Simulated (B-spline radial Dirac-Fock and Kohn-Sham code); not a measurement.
**Dipole and non-dipole photoemission parameters of Fm³⁺ 5d5/2**

System: the Fm³⁺ ion, configuration [Rn] 5f11; threshold 171.8 eV (orbital energy of the model). Model: Dirac-Hartree-Slater photoionisation with a Latter tail; cross sections with all multipoles, angular parameters from the dipole term and its interference with E2. Program: a radial finite-basis atomic code.

For linearly polarised light dσ/dΩ = σ/(4π) [1 + β P₂(cos θ) + (δ + γ cos²θ) sin θ cos φ], with θ from the polarisation vector and φ the angle between the beam and the projection of the electron momentum on the plane normal to the polarisation.

| hν (eV) | σ (kb) | β | γ | δ |
| --- | --- | --- | --- | --- |
| 221 | 441 | 1.661 | -0.634 | 0.067 |
| 277 | 195 | 0.368 | 0.418 | -0.053 |
| 300 | 170 | -0.196 | 0.600 | -0.110 |
| 386 | 159 | -0.651 | -0.006 | 0.000 |
| 400 | ? | ? | ? | ? |
| 498 | 164 | -0.148 | -0.049 | 0.080 |
| 499 | 164 | -0.143 | -0.048 | 0.080 |
| 596 | 159 | 0.221 | 0.100 | 0.080 |
| 603 | 158 | 0.243 | 0.109 | 0.079 |
| 700 | 147 | 0.492 | 0.211 | 0.064 |
| 728 | 143 | 0.550 | 0.230 | 0.060 |
| 737 | 142 | 0.568 | 0.235 | 0.058 |
| 800 | 134 | 0.679 | 0.262 | 0.048 |
| 1486.9 | 64.4 | 1.209 | 0.114 | 0.003 |
| 2000 | 39.8 | 1.333 | -0.005 | 0.002 |
| 2680 | 23.2 | 1.401 | -0.045 | 0.008 |
| 2984.4 | 18.7 | 1.415 | -0.034 | 0.012 |
| 3500 | 13.4 | 1.425 | 0.012 | 0.019 |
| 3720 | 11.7 | 1.427 | 0.038 | 0.022 |
| 7390 | 2.23 | 1.356 | 0.648 | 0.074 |
| 8370 | 1.60 | 1.329 | 0.810 | 0.088 |
| 10700 | 0.802 | 1.265 | 1.159 | 0.122 |
| 11400 | 0.667 | 1.246 | 1.254 | 0.132 |
| 12000 | 0.574 | 1.230 | 1.332 | 0.141 |

Problem. Give the values at 400 eV.

Solution. σ = 160 kb, β = -0.601, γ = -0.054, δ = 0.019.

Values without a named source are computed, but for edge energies of neutral atoms, which are taken from tables.
